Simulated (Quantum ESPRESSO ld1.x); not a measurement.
The numbers below are computed, except where a source is named.
Species: Pu XLV. Configuration: [Kr] 4d10 4f4. Level of theory: Dirac Kohn-Sham, PW91, spin-unpolarised, spherical densities, point nucleus; open shells are shared between the two j in proportion to 2j + 1 (ld1.x of Quantum ESPRESSO 7.5).

Unscreened Slater integrals over Kohn-Sham orbitals (cm^-1). Large and small components are both included.

F0(4f7/2,4f7/2): 669130
F2(4f7/2,4f7/2): 358760
F4(4f7/2,4f7/2): 235280
F6(4f7/2,4f7/2): 172530
F0(4f7/2,4f5/2): 673230
F2(4f7/2,4f5/2): 360230
F4(4f7/2,4f5/2): 236060
G2(4f7/2,4f5/2): 356000
G4(4f7/2,4f5/2): 233410
G6(4f7/2,4f5/2): 171140
F0(4f7/2,4d5/2): 634550
F2(4f7/2,4d5/2): 315540
F4(4f7/2,4d5/2): 204650
G1(4f7/2,4d5/2): 317680
G3(4f7/2,4d5/2): 220990
G5(4f7/2,4d5/2): 162920
F0(4f7/2,4d3/2): 643880
F2(4f7/2,4d3/2): 322090
G3(4f7/2,4d3/2): 228150
G5(4f7/2,4d3/2): 167570
F0(4f5/2,4f5/2): 677440
F2(4f5/2,4f5/2): 361840
F4(4f5/2,4f5/2): 236960
F0(4f5/2,4d5/2): 637970
F2(4f5/2,4d5/2): 315310
F4(4f5/2,4d5/2): 203860
G1(4f5/2,4d5/2): 313700
G3(4f5/2,4d5/2): 218310
G5(4f5/2,4d5/2): 160960
F0(4f5/2,4d3/2): 647480
F2(4f5/2,4d3/2): 322060
G1(4f5/2,4d3/2): 330910
G3(4f5/2,4d3/2): 228350
F0(4d5/2,4d5/2): 615780
F2(4d5/2,4d5/2): 313160
F4(4d5/2,4d5/2): 212960
F0(4d5/2,4d3/2): 623860
F2(4d5/2,4d3/2): 316250
G2(4d5/2,4d3/2): 313510
G4(4d5/2,4d3/2): 213300
F0(4d3/2,4d3/2): 632420
F2(4d3/2,4d3/2): 320190

Time and hardware: the run behind this needed 1.4 s on one thread (processor not recorded).
